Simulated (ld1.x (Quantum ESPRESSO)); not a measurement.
## U (Z = 92): TM pseudisation with LDA (PZ), scalar-relativistic reference atom.

```json
{
  "Element": "U",
  "Generator": "ld1.x (Quantum ESPRESSO) 7.5",
  "Type": "norm-conserving Troullier–Martins (Kleinman–Bylander form)",
  "Functional": "LDA (PZ)",
  "Relativity": "scalar-relativistic",
  "Frozen core": "[Xe] 4f14 5d10 6s2",
  "Valence charge": "12",
  "Reference configuration": "5f3 6p6 6d1 7s0 7p0 (charge +2)",
  "Partial waves": "7s (bound, empty): rc 2.50 bohr; 6p (bound): rc 2.90 bohr; 5f (bound): rc 0.40 bohr; 6d (bound): rc 3.25 bohr",
  "Local potential": "the d channel",
  "Core correction": "a·sin(br)/r model core inside 0.25 bohr"
}
```

All-electron outer shells of the reference configuration (LDA (PZ), scalar-relativistic, ld1.x):

| shell | level (eV) | outermost node (bohr) | outermost maximum (bohr) |
| --- | --- | --- | --- |
| 5d | -112.18 | 0.43 | 0.80 |
| 6s | -61.28 | 0.78 | 1.35 |
| 6p | -36.49 | 0.89 | 1.61 |
| 5f | -16.58 | 0.44 | 1.07 |
| 7s | -15.16 | 1.73 | 3.17 |
| 6d | -14.41 | 1.07 | 2.29 |
| 7p | -10.17 | 2.15 | 4.07 |

Problem. Does the generator finish with these settings?

Solution. No. ld1.x (Quantum ESPRESSO) 7.5 stopped with "run_pseudo: Errors in PS-KS equation": the pseudo-atom solver did not find the valence states with the expected number of nodes, which is the usual sign of a ghost state. The 5f radius of 0.40 bohr lies inside the outermost node of the all-electron wave at 0.44 bohr. Before that it printed "Warning: n=4, l=3 expected 0 nodes, found 1".

The run behind this lasted 2.1 s of wall time on one thread (processor not recorded).
